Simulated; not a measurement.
Reactions of Cl3HSiTe (`Cl[Si](Cl)(Cl)[TeH]`).

Isolated molecules relaxed with PBE0-D4/def2-TZVP; ΔE leaves out vibrations. CCSD(T)/CBS is the MP2 limit (def2-TZVPP, def2-QZVPP) plus CCSD(T) − MP2 in def2-TZVPP, frozen cores. This one scheme is used for every species, atoms too. DFT in def2-TZVPP. Open shells (•) are unrestricted, without spin–orbit coupling. Spin–orbit coupling would lower the free atoms: a little for Cl, Si; strongly for Te. Elements past krypton have def2 core potentials. Bonds to Br, Se, Te are less sure, by a few kJ/mol each and by 10 to 20 or more in all where they break to atoms, as the def2 sets lack core-valence functions. Scalar relativity is left out up to krypton. Each species was taken in one conformer, which may not be the lowest.

| reaction | MP2/CBS(def2) (eV) | ωB97M-V (eV) | PBE-D4 (eV) | CCSD(T)/CBS(def2) (eV) |
| --- | --- | --- | --- | --- |
| `Cl[Si](Cl)(Cl)[TeH]` + HBr → `Cl[Si](Cl)(Cl)Br` + H₂Te | -0.25 | -0.34 | -0.24 | -0.29 |
| `Cl[Si](Cl)(Cl)[TeH]` + `S[SiH2]Cl` → `Cl[SiH2]S[Si](Cl)(Cl)Cl` + H₂Te | -0.04 | -0.11 | -0.06 | -0.05 |
| `Cl[Si](Cl)(Cl)[TeH]` + `O=CO` → `O=C(O)[TeH]` + `Cl[SiH](Cl)Cl` | 0.89 | 0.79 | 0.75 | 0.81 |
| `Cl[Si](Cl)(Cl)[TeH]` + `FC[SiH3]` → `FC([SiH3])[TeH]` + `Cl[SiH](Cl)Cl` | 0.94 | 0.89 | 0.90 | 0.87 |
| `Cl[Si](Cl)(Cl)[TeH]` → 3 Cl• + H• + Si• + Te• | 18.97 | 18.02 | 18.34 | 18.15 |
| `Cl[Si](Cl)(Cl)[TeH]` + `CO[SiH3]` → `[SiH3]OC[TeH]` + `Cl[SiH](Cl)Cl` | 0.98 | 0.92 | 0.91 | 0.90 |
| `Cl[Si](Cl)(Cl)[TeH]` + H₂Se → `Cl[Si](Cl)(Cl)[SeH]` + H₂Te | 0.01 | -0.06 | -0.02 | -0.02 |
| `Cl[Si](Cl)(Cl)[TeH]` + `PS` → `S[Si](Cl)(Cl)Cl` + `P[TeH]` | -0.29 | -0.32 | -0.29 | -0.30 |
| `Cl[Si](Cl)(Cl)[TeH]` + H–F → `F[Si](Cl)(Cl)Cl` + H₂Te | -0.67 | -0.95 | -0.72 | -0.82 |
| `Cl[Si](Cl)(Cl)[TeH]` + `O=C(O)O` → `O=C(O)[TeH]` + `O[Si](Cl)(Cl)Cl` | -0.29 | -0.26 | -0.22 | -0.31 |

Largest T1 diagnostic: 0.016, for `O=CO`.

Wall-clock times of runs on species here (2 to 10 atoms): PBE-D4/def2-TZVPP single point (22 runs), 0.2 to 3.8 s each on 2 to 4 threads, plus one NVIDIA H100 GPU for one of the runs; PBE0-D4/def2-TZVP vibrational analysis (20 runs), 1.2 s to 2.8 min each on 2 to 4 threads. They ran on various AMD EPYC, Arm Neoverse and Intel Xeon processors (where recorded). Some hosts and some GPUs were shared with other jobs. The program was a development build.
